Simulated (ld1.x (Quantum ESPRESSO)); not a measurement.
# Building the ultrasoft potential for Fm (Z = 100) (PBE, fully relativistic).

ld1.x (Quantum ESPRESSO) 7.5 input, shortened:

```
&input
   title='Fm', zed=100., rel=2, dft='PBE', iswitch=3,
   config='[Rn] 5f11 6d1 7s2 7p0', rel_dist='average'
 /
 &inputp
   pseudotype=3, tm=.true., lloc=-1, rcloc=2.25,
   nlcc=.false.,
   which_augfun='PSQ', rmatch_augfun_nc=.true.
 /
8
6S  1  0   2.00   0.00  1.80  2.10  0.0
7S  2  0   2.00   0.00  1.80  2.10  0.0
6P  2  1   6.00   0.00  2.05  2.60  0.0
7P  3  1   0.00   0.00  2.05  2.60  0.0
5D  3  2  10.00   0.00  1.25  1.40  0.0
6D  4  2   1.00   0.00  1.25  1.40  0.0
5F  4  3  11.00   0.00  1.10  1.50  0.0
5F  4  3   0.00   0.60  1.10  1.50  0.0
 &test
   configts(1)='5d10 5f11 6s2 6p6 6d1 7s2 7p0'
 /
```

Open shells are filled in proportion to 2j + 1 (rel_dist='average').

(1) Is a potential produced?

## Answers

(1) No. ld1.x (Quantum ESPRESSO) 7.5 stopped with "run_pseudo: Errors in PS-KS equation": the pseudo-atom solver did not find the valence states with the expected number of nodes, which is the usual sign of a ghost state. Before that it printed "Warning: n=4, l=2 expected 1 nodes, found 0".

The calculation behind this lasted 2.1 s of wall time on one thread (processor not recorded).
